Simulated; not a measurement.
Two structures of CH$_{7}$FOSi, singlet, reached by relaxing down either side of one saddle point (PBE0-D4/def2-TZVP). Energies are electronic, without zero-point energy. Computed with an electronic-structure code (basis: def2-TZVPP and def2-QZVPP); correlated methods freeze the cores. Extrapolation: Hartree–Fock as exp(−7.88 √X), correlation as X^−2.97. First:

Si1  (-0.974, -0.206, 1.137)
O2  (0.166, 0.219, 0.008)
C3  (0.392, -0.558, -1.158)
H4  (-0.908, 0.835, 2.183)
H5  (-2.316, -0.250, 0.499)
H6  (-0.658, -1.550, 1.686)
H7  (1.156, 1.527, 0.056)
F8  (1.764, 2.244, -0.011)
H9  (1.184, -0.079, -1.733)
H10  (0.707, -1.572, -0.895)
H11  (-0.513, -0.609, -1.772)
(Å)

Second:

```xyz
11
angstrom
Si -0.8741 0.6045 1.6253
O 1.0959 -0.4055 -0.3363
C 0.5791 -0.7590 -1.6004
H -1.8253 1.2502 2.5658
H -1.6332 -0.0721 0.5502
H 0.0131 -0.3182 2.3626
H 1.3419 0.5232 -0.3531
F -0.0064 1.8050 0.9927
H 1.3248 -0.6434 -2.3952
H 0.2949 -1.8103 -1.5488
H -0.3107 -0.1744 -1.8629
```

(1) Which bonds change from the first to the second?

(2) Give the saddle point's structure and its height above each. (An estimate is asked for; the value comes from the calculation.)

The T1 diagnostic stays at or below 0.012.

Answers

(1) CH₆OSi ([CH3][O][SiH3]) + HF → SiH₃F ([F][SiH3]) + CH₄O ([CH3][OH]); bonds formed: Si1–F8, O2–H7; bonds broken: Si1–O2, H7–F8.

(2) By the calculation: 98.6 kJ/mol above the first and 116.2 kJ/mol above the second (CCSD(T) at an estimated basis limit (MP2 extrapolated from triple and quadruple zeta, plus CCSD(T) − MP2 in triple zeta)).
```xyz
11
angstrom
Si -0.6788 0.2892 1.0957
O 0.6826 0.0750 -0.0661
C 0.6251 -0.7837 -1.1984
H -0.2989 0.6735 2.4697
H -1.9741 0.7414 0.5384
H -0.8884 -1.2008 1.2024
H 0.6604 1.1748 -0.1320
F 0.0284 2.0505 0.5198
H 1.6293 -0.8795 -1.6090
H 0.2673 -1.7580 -0.8658
H -0.0529 -0.3826 -1.9547
```

Steps of this kind, hydrogen fluoride cutting a network bond, underlie vapour etching and the fluorination step of atomic layer etching.

Labels in which every atom is bracketed show which atoms are joined, not bond orders.

For scale, one of the runs: CCSD(T)/def2-TZVPP, 233 basis functions (an equivalent command: `dft run in.yaml --threads 4`). Time: 42 s of wall clock on 4 CPU threads; the host was shared. Peak host memory: 4.2 GiB.
